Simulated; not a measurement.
Two isomers of CH5NOSeSi: A = `N=C(O)[SiH2][SeH]`, B = `NC1O[SiH2][Se]1`.

Calculated with an electronic-structure code (gas phase, PBE0-D4/def2-TZVP geometries, no zero-point term in ΔE). CCSD(T)/CBS is the MP2 limit (def2-TZVPP, def2-QZVPP) plus CCSD(T) − MP2 in def2-TZVPP, frozen cores. Functionals use def2-TZVPP. B3LYP here is the variant with VWN-RPA as its local correlation; programs differ in this. For Se outer-core shells are correlated without core-valence functions, which leaves a few kJ/mol of doubt a bond. Scalar relativity is left out up to krypton. Each species was taken in one conformer, which may not be the lowest.

(1) Which isomer does CCSD(T)/CBS put lower? Give the gap. (An estimate is asked.)

(2) Give E(B) − E(A) in kcal/mol with B2PLYP, MP2/def2-TZVPP, PBE0-D4, CCSD(T)/def2-TZVPP, B3LYP, B3LYP-D4, ωB97M-V. (Best estimate.)

Largest T1 diagnostic: 0.012.

Answers

(1) The program gave: B, by 20.4 kcal/mol.

(2) The calculation gave: B2PLYP -18.3, MP2/def2-TZVPP -22.7, PBE0-D4 -20.3, CCSD(T)/def2-TZVPP -19.5, B3LYP -16.1, B3LYP-D4 -17.0, ωB97M-V -19.7. None reverses the order clearly.

From PBE to PBE0 (25 % exact exchange), in def2-TZVPP and without D4, E(B) − E(A) moves by −2.8 kcal/mol. The D4 term adds −0.9 kcal/mol with B3LYP and −0.4 kcal/mol with PBE0; it sums over pairs of atoms, weighted by their polarisabilities, and B3LYP, whose exchange is more repulsive, gets the larger term.

Wall-clock times of runs on species here (10 atoms): PBE0-D4/def2-TZVPP single point (2 runs), 3.3 to 4.3 s each; wB97M-V/def2-TZVPP single point (2 runs), 12 to 16 s each; MP2/def2-QZVPP single point (2 runs), 25 to 34 s each; CCSD(T)/def2-TZVPP single point (2 runs), 3.6 to 4.8 min each. They ran on 4 threads of Arm Neoverse V1 or Arm Neoverse V2. The hosts were shared, so the times are rough. The program was a development build.
